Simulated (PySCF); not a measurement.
A species of formula C6H12O has this rotational fingerprint, computed with PBE0/pcSseg-1 in PySCF (dipole) on a GFN2-xTB geometry, gas phase:

- Rotational constants: A = 5541, B = 1709, C = 1420 MHz
- Dipole components: |μa| = 1.02 D, |μb| = 0.59 D, |μc| = 1.23 D
- Inertial defect: -31.11 u·Å²
- κ: -0.86

Question: Which structure is it? (One computed conformer of each.)
A. `[OH:1][CH:2]1[CH2:3][CH2:4][CH2:5][CH2:6][CH2:7]1` with H–O1–C2–C3 -62°, O1–C2–C3–C4 -178°, C2–C3–C4–C5 -58°, C3–C4–C5–C6 57°, C4–C5–C6–C7 -57°
B. `[OH:1][CH2:2][CH:3]1[CH2:4][CH2:5][CH2:6][CH2:7]1` with H–O1–C2–C3 -55°, O1–C2–C3–C4 -60°, C2–C3–C4–C5 -156°, C3–C4–C5–C6 42°, C4–C5–C6–C7 -35°, C5–C6–C7–C3 14°
C. `[CH2:1]=[CH:2][O:3][CH2:4][CH2:5][CH2:6][CH3:7]` with C1–C2–O3–C4 0°, C2–O3–C4–C5 180°, O3–C4–C5–C6 180°, C4–C5–C6–C7 180° (butyl vinyl ether)

Answer: B. It is OCC1CCCC1, an asymmetric top, point group C1. The candidates at the same level (rigid rotor, commonest isotopes):

```
   SMILES  A (MHz)  B (MHz)  C (MHz)  μa (D)  μb (D)  μc (D)  Δ (u·Å²)  point group                        rotor
OCC1CCCC1     5541     1709     1420    1.02    0.59    1.23    -31.11           C1               asymmetric top
 C=COCCCC    10715    927.1    871.8    0.83    0.72    0.00    -12.60           Cs  near-prolate asymmetric top
OC1CCCCC1     4331     2241     1632    1.42    0.00    1.00    -32.46           Cs               asymmetric top
```

`C=COCCCC` has A 93 % too high; `OC1CCCCC1` has B 31 % too high. No structure here is proved a minimum.

Run times: 3 timed runs behind this (PBE0/pcSseg-1 NMR shielding; inputs of 19 atoms) needed 23 to 32 s of wall time each, on one thread (processor not recorded).
